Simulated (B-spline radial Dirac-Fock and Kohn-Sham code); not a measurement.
**Conversion-electron coefficients: Pu, 1940 keV**

Z = 94 (plutonium), transition energy 1940 keV. Method: a Dirac-Hartree-Slater potential of the neutral atom with a Latter tail (no hole, which puts coefficients of high multipoles low close above an edge), finite nucleus with surface currents. Computed with a B-spline atomic structure program. Subshells that would emit electrons below 1 keV are left out, and so is internal pair formation.

Input file task.json (cfg lists n, l and occupation; rrms is the nuclear radius in fm):

```json
{"items": [{
  "Z": 94,
  "q": 0,
  "cfg": [[1, 0, 2], [2, 0, 2], [2, 1, 6], [3, 0, 2], [3, 1, 6], [3, 2, 10], [4, 0, 2], [4, 1, 6], [4, 2, 10], [4, 3, 14], [5, 0, 2], [5, 1, 6], [5, 2, 10], [5, 3, 6], [6, 0, 2], [6, 1, 6], [7, 0, 2]],
  "A": 244,
  "rrms": 5.8948,
  "do": "conversion",
  "gamma": [1940.0],
  "edges": {"K": 121791.0, "L1": 23104.0, "L2": 22266.0, "L3": 18057.0, "M1": 5933.0, "M2": 5547.0, "M3": 4563.0, "M4": 3970.0, "M5": 3775.0, "N1": 1559.0, "N2": 1380.0, "N3": 1123.0, "N4": 846.0, "N5": 798.0, "N6": 436.0, "N7": 424.0, "O1": 350.0, "O2": 283.0, "O3": 213.0, "O4": 113.0, "O5": 102.0}
}]}
```

Launch: `python xray2_run.py task.json out`

```
subshell  electron energy (keV)        E1        E3        M1        M2        M3
       K                1818.21   0.00110   0.00577   0.00622    0.0148    0.0233
      L1                1916.90  0.000164   0.00102   0.00106   0.00265   0.00445
      L2                1917.73  1.34e-05  0.000333  0.000126  0.000368  0.000773
      L3                1921.94  5.82e-06  2.56e-05  5.69e-06  1.64e-05  6.27e-05
      M1                1934.07  3.84e-05  0.000246  0.000255  0.000639   0.00108
      M2                1934.45  3.59e-06  9.08e-05  3.40e-05  0.000100  0.000212
      M3                1935.44  1.63e-06  7.36e-06  1.60e-06  4.71e-06  1.85e-05
      M4                1936.03  7.08e-09  7.01e-08  7.57e-09  4.52e-08  2.74e-07
      M5                1936.22  1.95e-08  4.56e-08  1.84e-08  2.47e-08  3.84e-08
      N1                1938.44  1.05e-05  6.81e-05  7.03e-05  0.000177  0.000301
      N2                1938.62  9.88e-07  2.51e-05  9.40e-06  2.77e-05  5.87e-05
      N3                1938.88  4.49e-07  2.04e-06  4.41e-07  1.31e-06  5.17e-06
      N4                1939.15  2.24e-09  2.22e-08  2.40e-09  1.44e-08  8.72e-08
      N5                1939.20  6.10e-09  1.43e-08  5.77e-09  7.76e-09  1.21e-08
      N6                1939.56  2.58e-12  1.06e-11  2.32e-12  4.26e-12  1.09e-11
      N7                1939.58  1.34e-11  2.47e-11  1.30e-11  1.59e-11  2.14e-11
   total                          0.00134   0.00762   0.00782    0.0189    0.0304
```

Question: For a pure M1 transition, what fraction of decays emits a photon?

Answer: 1/(1 + α) = 0.992 with the total α = 0.00782; the total includes the outer subshells that are not listed, and pair formation is not counted.
